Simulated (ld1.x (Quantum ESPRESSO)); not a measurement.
**Fr, TM: configuration errors across variants**

```json
{"Element": "Fr (Z = 87)", "Generator": "ld1.x (Quantum ESPRESSO) 7.5", "Type": "norm-conserving Troullier–Martins (Kleinman–Bylander form)", "Functional": "PBE", "Relativity": "scalar-relativistic", "Frozen core": "[Xe] 4f14 5d10 6s2", "Valence charge": "7", "Reference configuration": "6p6 6d0 7s0 7p0 (charge +1)", "Partial waves": "6p (bound): rc 3.40 bohr; 6d (bound, empty): rc 4.20 bohr; 7s (bound, empty): rc 3.75 bohr", "Local potential": "the s channel", "Core correction": "a·sin(br)/r model core, default radius (core density twice the valence density)"}
```

All-electron excitation energies from the reference (eV): (1) 6p6 6d0 7s1 7p0 -4.036; (2) 6p6 6d0 7s0.5 7p0 -2.502; (3) 6p6 6d0 7s0 7p1 -2.429; (4) 6p5 6d0 7s1 7p0 12.241; (5) 6p6 6d0.5 7s0.5 7p0 -3.069; (6) 6p6 6d1 7s0 7p0 -2.109.

The default core radius of the base comes out at 1.56 bohr.

5 further variants failed, have other tests or another functional or relativity, and are left out.

Errors AE − PS in meV (a dash: test not solved or not reliable):

| change | (1) | (2) | (3) | (4) | (5) | (6) | bound ghosts |
| --- | --- | --- | --- | --- | --- | --- | --- |
| base | +0.6 | -0.2 | -82 | -198 | -1.8 | -4.6 | none |
| core correction none | +8.6 | +2.3 | -82 | -159 | +3.5 | -1.0 | none |
| wave 6p (bound): rc 3.40 bohr becomes 6p (bound): rc 3.68 bohr | +0.7 | -0.1 | -82 | -206 | -1.7 | -4.4 | none |
| wave 7s (bound): rc 3.75 bohr becomes 7s (bound): rc 3.20 bohr | +6.1 | +1.2 | -56 | -56 | +1.0 | -3.5 | none |
| wave 6d (bound): rc 4.20 bohr becomes 6d (bound): rc 5.48 bohr | +0.6 | -0.2 | -82 | -198 | -0.8 | -2.3 | none |

Problem. Give the same row for: all radii but the core radius scaled by about 1.21 (s 4.54, p 4.12, d 5.10 bohr).

Solution. +0.6, -0.1, -84, -220, -1.3, -3.5; bound ghosts: none.

Run times: 6 timed runs behind this took 1.8 to 2.8 s of wall time each (median 1.8 s), on one thread (processor not recorded).
